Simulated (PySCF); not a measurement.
Isomers of C6H12F2Si.

All values: PBE0/pcSseg-1 (PySCF) at GFN2-xTB geometries, gas phase, one conformer each.

(1) Rank by the highest Hirshfeld charge on any atom, highest value first.
A. `[CH3:1][CH:2]([CH3:3])[C@H:4]([SiH3:5])/[C:6]([F:7])=[CH:8]/[F:9]` with C1–C2–C4–Si5 -60°, C2–C4–C6–F7 59°
B. `[CH2:1]=[C:2]([CH3:3])[C@@H:4]([CH3:5])[CH2:6][SiH:7]([F:8])[F:9]` with C1–C2–C4–C5 126°, C2–C4–C6–Si7 54°, C4–C6–Si7–F8 58°
C. `[CH3:1][CH:2]([CH3:3])[Si@H:4]([F:5])[CH2:6]/[CH:7]=[CH:8]/[F:9]` with C1–C2–Si4–F5 59°, C2–Si4–C6–C7 -62°, Si4–C6–C7–C8 113°

(2) Rank by the lowest Hirshfeld charge on any atom, highest value first.
A. `[CH3:1][C@@H:2]([CH2:3][SiH3:4])[CH:5]1[C@H:6]([F:7])[C@H:8]1[F:9]` with C1–C2–C3–Si4 -63°, C1–C2–C5–C6 83°
B. `[CH3:1][CH:2]([CH3:3])[C@H:4]([SiH3:5])/[C:6]([F:7])=[CH:8]/[F:9]` with C1–C2–C4–Si5 -60°, C2–C4–C6–F7 59°
C. `[CH3:1][CH:2]([CH3:3])[Si@H:4]([F:5])[CH2:6]/[CH:7]=[CH:8]/[F:9]` with C1–C2–Si4–F5 59°, C2–Si4–C6–C7 -62°, Si4–C6–C7–C8 113°

(3) Rank by the lowest IAO charge on any atom, lowest value first.
A. `[CH2:1]=[C:2]([CH3:3])[C@@H:4]([CH3:5])[CH2:6][SiH:7]([F:8])[F:9]` with C1–C2–C4–C5 126°, C2–C4–C6–Si7 54°, C4–C6–Si7–F8 58°
B. `[CH3:1][CH2:2][CH2:3][C@@H:4]([SiH3:5])/[C:6]([F:7])=[CH:8]/[F:9]` with C1–C2–C3–C4 -177°, C2–C3–C4–Si5 174°, C3–C4–C6–F7 -59°
C. `[CH3:1][C@@H:2]([CH2:3][SiH3:4])[CH:5]1[C@H:6]([F:7])[C@H:8]1[F:9]` with C1–C2–C3–Si4 -63°, C1–C2–C5–C6 83°
D. `[CH3:1][CH2:2][CH2:3][Si@@H:4]([F:5])[CH2:6]/[CH:7]=[CH:8]/[F:9]` with C1–C2–C3–Si4 66°, C2–C3–Si4–F5 49°, C3–Si4–C6–C7 63°, Si4–C6–C7–C8 -110°

Results:

(1) B (+0.503 e), C (+0.444 e), A (+0.306 e).

(2) B (-0.122 e), A (-0.156 e), C (-0.208 e).

(3) A (-0.584 e), D (-0.562 e), C (-0.532 e), B (-0.416 e).

All values together:

```json
{"SMILES": "C[C@@H](C[SiH3])C1[C@H](F)[C@H]1F", "μ (D)": "1.06", "HOMO (eV)": "-7.95", "LUMO (eV)": "0.83", "lowest IAO charge (e)": "-0.532 (C)", "highest IAO charge (e)": "+0.592 (Si)", "lowest Hirshfeld charge (e)": "-0.156 (C)", "highest Hirshfeld charge (e)": "+0.315 (Si)"}
{"SMILES": "CCC[C@@H]([SiH3])/C(F)=C/F", "μ (D)": "2.73", "HOMO (eV)": "-6.97", "LUMO (eV)": "0.30", "lowest IAO charge (e)": "-0.416 (C)", "highest IAO charge (e)": "+0.601 (Si)", "lowest Hirshfeld charge (e)": "-0.116 (C)", "highest Hirshfeld charge (e)": "+0.310 (Si)"}
{"SMILES": "CCC[Si@@H](F)C/C=C/F", "μ (D)": "0.76", "HOMO (eV)": "-7.10", "LUMO (eV)": "0.10", "lowest IAO charge (e)": "-0.562 (C)", "highest IAO charge (e)": "+1.210 (Si)", "lowest Hirshfeld charge (e)": "-0.210 (F)", "highest Hirshfeld charge (e)": "+0.446 (Si)"}
{"SMILES": "CC(C)[Si@H](F)C/C=C/F", "μ (D)": "0.65", "HOMO (eV)": "-7.13", "LUMO (eV)": "0.05", "lowest IAO charge (e)": "-0.556 (C)", "highest IAO charge (e)": "+1.208 (Si)", "lowest Hirshfeld charge (e)": "-0.208 (F)", "highest Hirshfeld charge (e)": "+0.444 (Si)"}
{"SMILES": "CC(C)[C@H]([SiH3])/C(F)=C/F", "μ (D)": "2.80", "HOMO (eV)": "-6.98", "LUMO (eV)": "0.34", "lowest IAO charge (e)": "-0.418 (C)", "highest IAO charge (e)": "+0.589 (Si)", "lowest Hirshfeld charge (e)": "-0.122 (C)", "highest Hirshfeld charge (e)": "+0.306 (Si)"}
{"SMILES": "C=C(C)[C@@H](C)C[SiH](F)F", "μ (D)": "3.02", "HOMO (eV)": "-7.49", "LUMO (eV)": "0.17", "lowest IAO charge (e)": "-0.584 (C)", "highest IAO charge (e)": "+1.466 (Si)", "lowest Hirshfeld charge (e)": "-0.210 (F)", "highest Hirshfeld charge (e)": "+0.503 (Si)"}
```

Conformers: `[CH3:1][C@@H:2]([CH2:3][SiH3:4])[CH:5]1[C@H:6]([F:7])[C@H:8]1[F:9]` with C1–C2–C3–Si4 -63°, C1–C2–C5–C6 83°; `[CH3:1][CH2:2][CH2:3][C@@H:4]([SiH3:5])/[C:6]([F:7])=[CH:8]/[F:9]` with C1–C2–C3–C4 -177°, C2–C3–C4–Si5 174°, C3–C4–C6–F7 -59°; `[CH3:1][CH2:2][CH2:3][Si@@H:4]([F:5])[CH2:6]/[CH:7]=[CH:8]/[F:9]` with C1–C2–C3–Si4 66°, C2–C3–Si4–F5 49°, C3–Si4–C6–C7 63°, Si4–C6–C7–C8 -110°; `[CH3:1][CH:2]([CH3:3])[Si@H:4]([F:5])[CH2:6]/[CH:7]=[CH:8]/[F:9]` with C1–C2–Si4–F5 59°, C2–Si4–C6–C7 -62°, Si4–C6–C7–C8 113°; `[CH3:1][CH:2]([CH3:3])[C@H:4]([SiH3:5])/[C:6]([F:7])=[CH:8]/[F:9]` with C1–C2–C4–Si5 -60°, C2–C4–C6–F7 59°; `[CH2:1]=[C:2]([CH3:3])[C@@H:4]([CH3:5])[CH2:6][SiH:7]([F:8])[F:9]` with C1–C2–C4–C5 126°, C2–C4–C6–Si7 54°, C4–C6–Si7–F8 58°.

Timing: 6 timed runs behind this (PBE0/pcSseg-1 NMR shielding; inputs of 21 atoms) needed 41 to 78 s of wall time each (median 45 s), on one thread of various Arm Neoverse processors. The hosts were shared with other jobs.
